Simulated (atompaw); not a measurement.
## boron (B): PAW (atompaw) pseudisation with LDA (PW92), scalar-relativistic reference atom.

B, PAW, made with atompaw 4.2.0.5 (LDA (PW92), scalar-relativistic). Core [He], reference 2s2 2p1. Waves: 2s (bound): rc 1.35 bohr; 2s channel at -0.05 Ry: rc 3.00 bohr; 2p (bound): rc 3.00 bohr; 2p channel at 0.2 Ry: rc 3.00 bohr; 3d channel at 0.05 Ry: rc 3.00 bohr; 3d channel at 0.6 Ry: rc 3.00 bohr. Local part: vpsmatchnc scheme with l = 3 at 0.5 Ry, radius 2.25 bohr. Core correction: smooth core density matched at 1.70 bohr. Augmentation charge: sinc compensation charge, radius 2.75 bohr; PAW radius 3.00 bohr; waves and projectors: custom polynom vanderbiltortho.

All-electron outer shells of the reference configuration (LDA (PW92), scalar-relativistic, ld1.x):

| shell | level (eV) | outermost node (bohr) | outermost maximum (bohr) |
| --- | --- | --- | --- |
| 1s | -178.67 | – | 0.21 |
| 2s | -9.38 | 0.46 | 1.52 |
| 2p | -3.72 | – | 1.55 |

Problem. Does the generator finish with these settings?

Solution. No. atompaw 4.2.0.5 stopped with "atompaw: The overlap operator has at least one negative eigenvalue!": the overlap operator built from these waves and projectors is not positive definite.

The atompaw run behind this lasted 0.65 s of wall time on one thread (processor not recorded).
